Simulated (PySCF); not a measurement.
Someone meant to run HF/def2-SV(P) in PySCF on Cu (SMILES [Cu+]), charge +1, singlet.

Input for PySCF:
```python
from pyscf import gto, scf

mol = gto.M(
    atom='''
Cu    0.000000    0.000000    0.000000
''',
    basis='def2-sv(p)',
    charge=1,
    spin=1,
    verbose=4,
)

mf = scf.RHF(mol)
mf.kernel()
```

Output, abridged:

```
Traceback (most recent call last):
  File "input.py", line 3, in <module>
  File "site-packages/pyscf/gto/mole.py", line 119, in M
  File "site-packages/pyscf/gto/mole.py", line 2604, in build
  File "site-packages/pyscf/gto/mole.py", line 2392, in nelec
RuntimeError: Electron number 28 and spin 1 are not consistent
Note mol.spin = 2S = Nalpha - Nbeta, not 2S+1
```

Task: Why isn't this the intended calculation, and what should change?

Result: spin was given the multiplicity 2S+1, but PySCF reads 2S. The program stops before any SCF cycle: `RuntimeError: Electron number 28 and spin 1 are not consistent`. Mend: spin=0.
```diff
     charge=1,
-    spin=1,
+    spin=0,
 )
```
The mended run converges to -1638.45918 Eh.
